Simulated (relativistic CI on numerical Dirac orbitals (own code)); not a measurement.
## Electric-dipole transitions in Ts⁴⁵⁺

Method of calculation: Dirac-Coulomb-Breit CI, separate exchange-only KLI orbitals for each configuration, model QED (radiative potential, 1s self-energy scaled to tabulated hydrogen-like ionisation energies up to Z = 110 and extrapolated), unscaled Slater integrals (own radial code, finite nucleus).

CI space (outside the closed core [Kr] 4d10 4f14): 5s2.5p6.5d4, 5s2.5p6.5d3.5f, 5s2.5p5.5d5, 5s2.5p6.5d3.5g, 5s2.5p6.5d3.6s, 5s2.5p5.5d4.5f, 5s.5p6.5d5, 5s2.5p6.5d2.5f.6s, 5s2.5p5.5d4.5g, 5s2.5p6.5d3.6p, 5s.5p6.5d4.5f, 5s2.5p6.5d2.5f.5g, 5s2.5p6.5d3.6d, 5s2.5p6.5d3.7s, 5s2.5p6.5d3.6g, 5s2.5p6.5d3.7p, 5s2.5p6.5d3.7d, 5s.5p6.5d4.6s, 5s2.5p6.5d3.8s, 5s2.5p6.5d2.6s2, 5s2.5p6.5d.5f.6s2, 5s2.5p6.5d.5g.6s2, 5s2.5p5.5d2.5f.6s2, 5p6.5d6, 5p5.5d7, 5p5.5d6.5f. Double excitations out of closed p, d and f shells are left out; levels of such configurations are missing from the list, as are those of other unlisted configurations, and high levels can miss mixing partners. These lack a partner that the ground configuration has and come out too high: 5s2.5p5.5d4.5g.

| λ vac (Å) | Lower | Upper | A (s⁻¹) | gf | Branching (%) |
| --- | --- | --- | --- | --- | --- |
| 39.485 | 5s2.5p6.5d4 3P_0 [1] | 5s2.5p6.5d3.5f 3D°_1 [80] | 8.51e+12 | 5.97e+00 | 99.1 |
| 39.571 | 5s2.5p6.5d4 3F_4 [3] | 5s2.5p6.5d3.5f 3I°_5 [187] | 8.53e+12 | 2.20e+01 | 99.1 |
| 39.612 | 5s2.5p6.5d4 5D_2 [4] | 5s2.5p6.5d3.5f 3D°_2 [189] | 4.07e+12 | 4.79e+00 | 58.1 |
| 39.656 | 5s2.5p6.5d4 3F_3 [5] | 5s2.5p6.5d3.5f 3G°_4 [191] | 5.00e+12 | 1.06e+01 | 73.3 |
| 39.689 | 5s2.5p6.5d4 3F_3 [5] | 5s2.5p6.5d3.5f 3G°_3 [190] | 2.32e+12 | 3.83e+00 | 47.2 |
| 39.760 | 5s2.5p6.5d4 5D_1 [2] | 5s2.5p6.5d3.5f 5P°_1 [165] | 4.47e+12 | 3.18e+00 | 72.3 |
| 39.773 | 5s2.5p6.5d4 3F_4 [3] | 5s2.5p6.5d3.5f 3G°_4 [180] | 1.92e+12 | 4.10e+00 | 64.1 |
| 39.788 | 5s2.5p6.5d4 3H_4 [8] | 5s2.5p6.5d3.5f 3G°_4 [291] | 3.27e+12 | 6.99e+00 | 52.7 |
| 39.794 | 5s2.5p6.5d4 5D_1 [2] | 5s2.5p6.5d3.5f 3D°_2 [164] | 2.40e+12 | 2.85e+00 | 42.6 |
| 39.848 | 5s2.5p6.5d4 3F_3 [13] | 5s2.5p6.5d3.5f 3F°_4 [307] | 3.32e+12 | 7.12e+00 | 47.4 |
| 39.872 | 5s2.5p6.5d4 3H_5 [10] | 5s2.5p6.5d3.5f 3I°_6 [293] | 5.38e+12 | 1.67e+01 | 70.0 |
| 39.912 | 5s2.5p6.5d4 5D_2 [6] | 5s2.5p6.5d3.5f 5P°_1 [284] | 6.81e+12 | 4.88e+00 | 81.3 |
| 39.968 | 5s2.5p6.5d4 1I_6 [11] | 5s2.5p6.5d3.5f 3I°_7 [297] | 7.06e+12 | 2.54e+01 | 96.9 |
| 40.011 | 5s2.5p6.5d4 5D_3 [9] | 5s2.5p6.5d3.5f 5F°_3 [286] | 3.34e+12 | 5.62e+00 | 56.4 |
| 40.017 | 5s2.5p6.5d4 3H_4 [8] | 5s2.5p6.5d3.5f 3H°_5 [285] | 3.16e+12 | 8.34e+00 | 45.4 |
| 40.039 | 5s2.5p6.5d4 1I_6 [11] | 5s2.5p6.5d3.5f 3I°_6 [293] | 2.09e+12 | 6.54e+00 | 27.2 |
| 40.102 | 5s2.5p6.5d4 3G_4 [14] | 5s2.5p6.5d3.5f 3H°_5 [302] | 5.17e+12 | 1.37e+01 | 63.1 |
| 40.177 | 5s2.5p6.5d4 3F_4 [3] | 5s2.5p6.5d3.5f 3G°_4 [171] | 3.11e+12 | 6.77e+00 | 82.2 |
| 40.271 | 5s2.5p6.5d4 3H_5 [10] | 5s2.5p6.5d3.5f 3H°_5 [285] | 2.95e+12 | 7.89e+00 | 42.4 |
| 40.607 | 5s2.5p6.5d4 5D_2 [4] | 5s2.5p6.5d3.5f 3F°_3 [163] | 2.59e+12 | 4.48e+00 | 49.8 |
| 40.668 | 5s2.5p6.5d4 3F_4 [17] | 5s2.5p6.5d3.5f 3G°_5 [312] | 3.92e+12 | 1.07e+01 | 52.6 |
| 40.712 | 5s2.5p6.5d4 3F_3 [5] | 5s2.5p6.5d3.5f 3D°_2 [164] | 2.97e+12 | 3.69e+00 | 52.5 |
| 40.941 | 5s2.5p6.5d4 3H_6 [24] | 5s2.5p6.5d3.5f 3I°_7 [373] | 6.42e+12 | 2.42e+01 | 100.0 |
| 41.014 | 5s2.5p6.5d4 3G_5 [23] | 5s2.5p6.5d3.5f 3H°_6 [372] | 2.86e+12 | 9.39e+00 | 69.2 |
| 41.055 | 5s2.5p6.5d4 1G_4 [30] | 5s2.5p6.5d3.5f 1H°_5 [390] | 6.07e+12 | 1.69e+01 | 97.2 |
| 41.159 | 5s2.5p6.5d4 3G_5 [23] | 5s2.5p6.5d3.5f 3G°_5 [368] | 3.45e+12 | 9.65e+00 | 51.7 |
| 41.824 | 5s2.5p6.5d4 1I_6 [11] | 5s2.5p6.5d3.5f 3H°_6 [257] | 2.18e+12 | 7.44e+00 | 70.6 |
| 45.966 | 5s2.5p6.5d4 3F_4 [32] | 5s2.5p6.5d3.5f 3F°_4 [397] | 4.31e+12 | 1.23e+01 | 97.1 |
| 46.319 | 5s2.5p6.5d4 3H_6 [24] | 5s2.5p6.5d3.5f 3H°_6 [327] | 2.71e+12 | 1.13e+01 | 69.6 |
| 46.729 | 5s2.5p6.5d4 1I_6 [11] | 5s2.5p5.5d5 3G°_5 [194] | 1.93e+12 | 6.94e+00 | 60.3 |

Terms are leading LS components. Brackets give the number of a level in order of energy, since labels repeat. The list gives strong lines, with weight on those to low levels, without lines whose two gauges differ by over a factor of 2.5, among the lowest 400 of 10735 levels, so that lines to higher ones, which can be the strongest, are missing. Levels whose partners in the same complex of configurations lie outside the list can be far off, and so can their lines. Rates are taken at the computed energies, electric ones in the length gauge.

At this charge energies of transitions that change n are usually good to better than 1 %, and those within a shell (Δn = 0) to a few per cent.

LS names give the leading component of a level, which can be under half, so a name can repeat, a term be missing and a line seem to break the LS rules.

Time and hardware: the run behind this needed 18 s (wall time) on one thread of Arm Neoverse V1. The host was shared with other jobs, which can slow a run.
